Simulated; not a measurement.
Reaction (ligand exchange at a Ge–C bond): `[F][GeH2][C](F)(F)F` + silanol → `[F][GeH2][O][SiH3]` + trifluoromethane

Program: an electronic-structure code. Geometries: PBE0-D4/def2-TZVP. ΔE: electronic, gas phase. CCSD(T)/CBS is the MP2 limit (def2-TZVPP, def2-QZVPP) plus CCSD(T) − MP2 in def2-TZVPP, frozen cores. This one scheme is used for every species. DFT in def2-TZVPP. For Ge outer-core shells are correlated without core-valence functions, which leaves a few kJ/mol of doubt a bond. Scalar relativity is left out up to krypton. Each species was taken in one conformer, which may not be the lowest.

**Question.** Is it downhill or uphill in electronic energy at CCSD(T)/CBS, and by how much? (An estimate is asked.)

**Answer.** The program gave: Downhill: ΔE = -1.09 eV.

**Question.** What do these levels give: r2SCANh-D4, BHLYP-D4, ωB97X-V, CCSD/def2-TZVPP, CCSD(T)/def2-TZVPP, CCSD/CBS(def2)? (Best estimate.)

**Answer.** Computed: r2SCANh-D4 -1.04, BHLYP-D4 -1.18, ωB97X-V -1.05, CCSD/def2-TZVPP -1.15, CCSD(T)/def2-TZVPP -1.13, CCSD/CBS(def2) -1.11 eV.

Largest T1 diagnostic among the species: 0.013.

At CCSD(T), def2-SVP lies −0.13 eV from the extrapolated value and def2-TZVPP −0.04 eV. In def2-TZVPP, CCSD(T) changes the Hartree–Fock value by +0.22 eV (the triples alone add +0.03 eV) and MP2 changes it by +0.18 eV. Leaving LDA and LC-ωPBE aside and taking each functional with its dispersion term where it has one, the values, not all of them listed here, spread over 0.28 eV, from BHLYP-D4 to revPBE-D4.

Wall-clock times of runs on species here (5 to 9 atoms): LC-wPBE/def2-TZVPP single point, 0.7 s on 4 threads; BHLYP-D4/def2-TZVPP single point (4 runs), 0.65 to 3.2 s each on 2 to 4 threads; MP2/def2-QZVPP single point (3 runs), 4.3 to 20 s each on 2 to 4 threads; CCSD(T)/def2-TZVPP single point (4 runs), 4.3 s to 4.4 min each on 2 to 4 threads. They ran on Arm Neoverse V1 or Arm Neoverse V2 (where recorded). Some hosts were shared, and the program was a development build.
